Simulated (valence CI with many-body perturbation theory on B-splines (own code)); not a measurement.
**Mc11+: electric-dipole lines**

Computed by relativistic CI+MBPT: four valence electrons over a frozen Dirac-Fock core [Rn] 5f14, a basis of 9 s, 9 p, 10 d, 8 f, 5 g, 3 h, 1 i functions for each j, with the one-electron correlation potential Σ1, the two-electron term Σ2, the three-electron term Σ3, Breit, model QED; selected CI, second order for the rest, scaled by the run's own slope (own B-spline code, finite nucleus).

No measured spectrum was set against this ion. As an estimate, terms of the open shell hold to 2 to 4 % of their energy, and close levels can change places. Core correlation moves these levels by up to 16000 cm⁻¹, and in measured spectra 5 to 20 % of such shifts remained as error; rates that hang on mixing are uncertain with them. The start configuration was taken from a lighter ion of the sequence.

Lines 51 to 65 of 65 in falling wavelength, among levels below 42.084 eV, chosen from the strongest by gf and those to the six lowest levels. Wavelengths and rates use the calculated energies, so an error of 2000 cm⁻¹ moves a line at 47.33 nm by 0.95 % and its rate by three times that or more. Electric multipoles are in the length gauge, E1 and E2 with the static RPA response of the core. Weak lines are less certain than strong ones. Lines between different terms over intervals too small for the method are left out, as are lines whose strength nearly cancels. The highest levels of a list are the least certain.

Levels are named by their leading jj configuration (3d3/2^4 stands for four electrons in 3d with j = 3/2), which in mixed levels can hold well under half, so a name can repeat and another be missing. Letters in brackets count levels of one name in rising energy.

```
λ vac (nm)                Upper                      Lower   A (s⁻¹)  log gf  Branch %
     47.33  (6d3/2^3 7p1/2) J=2  (6d3/2^2 6d5/2^2) J=2 [b]  4.81e+07   -2.09       2.0
     47.14  (6d3/2^3 7p1/2) J=2  (6d3/2^2 6d5/2^2) J=3 [b]  7.92e+05   -3.88       0.0
     45.97  (6d3/2^3 7p1/2) J=2      (6d3/2^2 6d5/2^2) J=1  6.15e+07   -2.01       2.5
     45.15  (6d3/2^3 7p1/2) J=1  (6d3/2^2 6d5/2^2) J=2 [b]  1.10e+08   -2.00       0.5
     44.37  (6d3/2^3 7p1/2) J=2  (6d3/2^2 6d5/2^2) J=3 [a]  2.00e+06   -3.53       0.1
     43.91  (6d3/2^3 7p1/2) J=1      (6d3/2^2 6d5/2^2) J=1  3.14e+06   -3.57       0.0
     43.60  (6d3/2^3 7p1/2) J=2  (6d3/2^2 6d5/2^2) J=2 [a]  2.95e+06   -3.38       0.1
     41.75  (6d3/2^3 7p1/2) J=1  (6d3/2^2 6d5/2^2) J=2 [a]  3.10e+07   -2.61       0.1
     41.61  (6d3/2^3 7p1/2) J=1  (6d3/2^2 6d5/2^2) J=0 [a]  1.03e+07   -3.09       0.0
     37.68  (6d3/2^3 7p1/2) J=2        (6d3/2^3 6d5/2) J=3  2.36e+07   -2.60       1.0
     37.07  (6d3/2^3 7p1/2) J=2        (6d3/2^3 6d5/2) J=2  3.70e+05   -4.42       0.0
     35.72  (6d3/2^3 7p1/2) J=1        (6d3/2^3 6d5/2) J=2  7.24e+07   -2.38       0.3
     35.15  (6d3/2^3 7p1/2) J=2        (6d3/2^3 6d5/2) J=1  2.84e+07   -2.58       1.2
     33.93  (6d3/2^3 7p1/2) J=1        (6d3/2^3 6d5/2) J=1  4.72e+07   -2.61       0.2
     29.55  (6d3/2^3 7p1/2) J=1              (6d3/2^4) J=0  1.82e+10   -0.15      86.3
```

(1) How does gf follow from A for the line at 45.15 nm?

Results:

(1) gf = 1.4992 × (2J+1)_upper × A / σ², with σ = 221478 cm⁻¹ and 2J+1 = 3: gf = 0.0101.

The run behind this took 5.6 min of wall time on one thread of Intel Xeon at 2.3 GHz. The host was shared with other jobs.
